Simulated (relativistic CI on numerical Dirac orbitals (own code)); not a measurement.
Radial Dirac CI calculation of Sg I.

Command:

```sh
python run_levels.py task.json out
```

Input:

```
atom Sg  Z=106  charge=0  electrons=106
nucleus A=269  rms_radius_fm=7.7566
hamiltonian dirac-coulomb  breit=on  qed=on  c_scale=1
orbitals kli  potential=per-configuration
slater_scale 1.2
correlation none
mixing on
grid step=0.0125 r_max=323.6
scf mixing=0.4 start=green max_iterations=150 tolerance=2e-08 node_fill=0.5
configurations
  [Rn] 5f14 6d4 7s2
  [Rn] 5f14 6d3 7s2 7p
  [Rn] 5f14 6d5 7s
  [Rn] 5f14 6d6
  [Rn] 5f14 6d2 7s2 7p2
end
```

Output:

```
SCF 1: [Rn] 5f14 6d4 7s2
 iter      energy (Ha)   residual   last orbital (Ha)
    1    -40661.479161   2.66e+00     -0.53468
    2    -40688.577351   1.16e+00     -0.27480
    3    -40691.308503   6.03e-01     -0.33041
    4    -40691.965291   9.57e-02     -0.35492
    5    -40692.009989   1.62e-02     -0.35962
    6    -40692.014977   6.42e-03     -0.36056
    7    -40692.022348   2.88e-03     -0.36171
    8    -40692.021356   1.92e-03     -0.36164
    9    -40692.019979   3.80e-05     -0.36138
   10    -40692.019919   9.64e-06     -0.36142
   11    -40692.019923   1.54e-06     -0.36143
   12    -40692.019923   4.29e-08     -0.36142
   13    -40692.019923   2.42e-08     -0.36142
   14    -40692.019923   2.55e-09     -0.36142
SCF 2: [Rn] 5f14 6d3 7s2 7p
 iter      energy (Ha)   residual   last orbital (Ha)
    1    -40662.407011   2.65e+00     -0.16659
    2    -40688.589054   1.17e+00     -0.11627
    3    -40691.272246   5.79e-01     -0.13037
    4    -40691.918933   8.42e-02     -0.13733
    5    -40691.929020   1.25e-02     -0.13469
    6    -40691.949579   3.13e-03     -0.13487
    7    -40691.944056   2.31e-03     -0.13455
    8    -40691.947533   1.09e-03     -0.13450
    9    -40691.946942   4.14e-04     -0.13448
   10    -40691.946556   3.72e-06     -0.13448
   11    -40691.946554   5.64e-07     -0.13448
   12    -40691.946555   2.37e-08     -0.13448
   13    -40691.946555   1.32e-08     -0.13448
SCF 3: [Rn] 5f14 6d5 7s
 iter      energy (Ha)   residual   last orbital (Ha)
    1    -40660.646648   2.66e+00     -0.53468
    2    -40688.366271   1.15e+00     -0.26370
    3    -40691.180876   6.20e-01     -0.32861
    4    -40691.834005   1.26e-01     -0.33332
    5    -40691.905562   2.07e-02     -0.34079
    6    -40691.903570   1.17e-02     -0.34010
    7    -40691.913158   1.28e-03     -0.34106
    8    -40691.914562   1.44e-03     -0.34105
    9    -40691.913271   3.77e-04     -0.34078
   10    -40691.913523   4.06e-06     -0.34087
   11    -40691.913524   7.41e-07     -0.34087
   12    -40691.913525   3.62e-08     -0.34087
   13    -40691.913525   1.82e-08     -0.34087
SCF 4: [Rn] 5f14 6d6
 iter      energy (Ha)   residual   last orbital (Ha)
    1    -40659.734837   2.67e+00     -0.67013
    2    -40688.174138   1.15e+00     -0.11195
    3    -40691.040056   6.26e-01     -0.18635
    4    -40691.681016   1.40e-01     -0.16407
    5    -40691.767034   2.45e-02     -0.17613
    6    -40691.767594   1.17e-02     -0.17360
    7    -40691.783393   8.88e-03     -0.17681
    8    -40691.778516   2.41e-03     -0.17552
    9    -40691.776046   1.08e-03     -0.17479
   10    -40691.776808   9.66e-06     -0.17505
   11    -40691.776804   2.70e-06     -0.17504
   12    -40691.776802   5.37e-08     -0.17504
   13    -40691.776802   1.18e-08     -0.17504
SCF 5: [Rn] 5f14 6d2 7s2 7p2
 iter      energy (Ha)   residual   last orbital (Ha)
    1    -40663.166703   2.63e+00     -0.16659
    2    -40688.483673   1.18e+00     -0.12694
    3    -40691.159524   5.62e-01     -0.14800
    4    -40691.791686   7.74e-02     -0.16269
    5    -40691.781640   1.28e-02     -0.15900
    6    -40691.811854   5.38e-03     -0.15969
    7    -40691.803416   2.82e-03     -0.15934
    8    -40691.807565   1.28e-03     -0.15938
    9    -40691.806622   2.25e-04     -0.15933
   10    -40691.806382   8.83e-07     -0.15934
   11    -40691.806380   7.39e-07     -0.15934
   12    -40691.806381   2.12e-08     -0.15934
   13    -40691.806381   1.33e-08     -0.15934
orbital energies (Ha): 5f5/2 -1.1884  5f7/2 -1.0589  6s -3.3415  6p1/2 -2.2607  6p3/2 -1.3638  6d3/2 -0.2655  6d5/2 -0.2196  7s -0.3614
configuration averages (Ha): Dirac-Coulomb, Breit, QED
  6d4 7s2                     -40692.019923   63.742043   45.576135
  6d3 7s2 7p                  -40691.946555   63.742624   45.576580
  6d5 7s                      -40691.913525   63.741295   45.574892
  6d6                         -40691.776802   63.740591   45.573732
  6d2 7s2 7p2                 -40691.806381   63.743317   45.577107
levels: no., configuration, term, J, E (cm-1), weight
   1 6d4 7s2                5D   0                0.0  0.44
   2 6d4 7s2                5D   1             5140.3  0.70
   3 6d4 7s2                5D   2             8684.8  0.75
   4 6d3 7s2 7p             5G*  2            10433.2  0.68
   5 6d4 7s2                5D   3            11067.7  0.61
   6 6d5 7s                 7S   3            11955.8  0.85
   7 6d4 7s2                5D   4            12864.0  0.46
   8 6d4 7s2                5D   0            14762.5  0.40
   9 6d3 7s2 7p             5G*  3            17513.8  0.77
  10 6d3 7s2 7p             3D*  1            18167.9  0.46
  11 6d4 7s2                3H   4            19741.9  0.34
  12 6d4 7s2                3D   2            20329.5  0.31
  13 6d4 7s2                3G   3            20380.7  0.38
  14 6d3 7s2 7p             3D*  2            20464.0  0.34
lowest total energy -40582.879435 Ha
end: converged
```

Against the reference input this run has: Slater scale 1.2, node fill of the KLI weights 0.5, nuclear radius 7.7566 fm. The reference run ends at -40613.593401 Ha with Breit and QED terms. With a changed speed of light or nuclear radius the levels are not those of the real ion, and the QED model is not rescaled.

With so few configurations and no correlation, terms lie too far apart (by 10 to 50 % or more near neutrality), their order can be wrong, and levels of other configurations are missing. Terms and fine structure of an open d or f shell near neutrality can be off by tens of per cent either way.
